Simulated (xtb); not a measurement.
xtb input (GFN1-xTB):

```bash
xtb mol.xyz --gfn 1 --sp --chrg -1 --uhf 1
```
mol.xyz:
```
2

Li    -0.00000000    -0.00000000    -0.42399676
H      0.00000000     0.00000000     1.27199027
```

End of the output:

```
         :::::::::::::::::::::::::::::::::::::::::::::::::::::
         ::                     SUMMARY                     ::
         :::::::::::::::::::::::::::::::::::::::::::::::::::::
         :: total energy              -1.034794565649 Eh    ::
         :: gradient norm              0.003778360621 Eh/a0 ::
         :: HOMO-LUMO gap              1.736811721696 eV    ::
         ::.................................................::
         :: SCC energy                -1.035592368926 Eh    ::
         :: -> electrostatic           0.083812315071 Eh    ::
         :: repulsion energy           0.000880819543 Eh    ::
         :: dispersion energy         -0.000083016267 Eh    ::
         :: halogen bond corr.         0.000000000000 Eh    ::
         :: add. restraining           0.000000000000 Eh    ::
         :: total charge              -1.000000000000 e     ::
         :::::::::::::::::::::::::::::::::::::::::::::::::::::

           -------------------------------------------------
          |                Property Printout                |
           -------------------------------------------------

    * Orbital Energies and Occupations

         #    Occupation            Energy/Eh            Energy/eV
      -------------------------------------------------------------
         1        2.0000           -0.2379479              -6.4749
         2        1.0000           -0.1086853              -2.9575 (HOMO)
         3                         -0.0448587              -1.2207 (LUMO)
         4                         -0.0448587              -1.2207
         5                          0.1600771               4.3559
         6                          0.4359548              11.8629
      -------------------------------------------------------------
                  HL-Gap            0.0638267 Eh            1.7368 eV
             Fermi-level           -0.1252079 Eh           -3.4071 eV

  Mulliken/CM5 charges         n(s)   n(p)   n(d)
     1Li   -0.81582 -0.82046   1.093  0.723  0.000
     2H    -0.18418 -0.17954   1.184  0.000  0.000

Wiberg/Mayer (AO) data.
largest (>0.10) Wiberg bond orders for each atom

 ---------------------------------------------------------------------------
     #   Z sym  total        # sym  WBO       # sym  WBO       # sym  WBO
 ---------------------------------------------------------------------------
     1   3 Li   0.981 --     2 H    0.981
     2   1 H    0.981 --     1 Li   0.981
 ---------------------------------------------------------------------------

Topologies differ in total number of bonds
Writing topology from bond orders to xtbtopo.mol

 dipole moment from electron density (au)
     X       Y       Z
   0.0000  -0.0000   0.1019  total (Debye):    0.259

           -------------------------------------------------
          | TOTAL ENERGY               -1.034794565649 Eh   |
          | GRADIENT NORM               0.003778360621 Eh/α |
          | HOMO-LUMO GAP               1.736811721696 eV   |
           -------------------------------------------------

------------------------------------------------------------------------
Note: The following floating-point exceptions are signalling: IEEE_DENORMAL
normal termination of xtb
------------------------------------------------------------------------
 total:
 SCF:
```
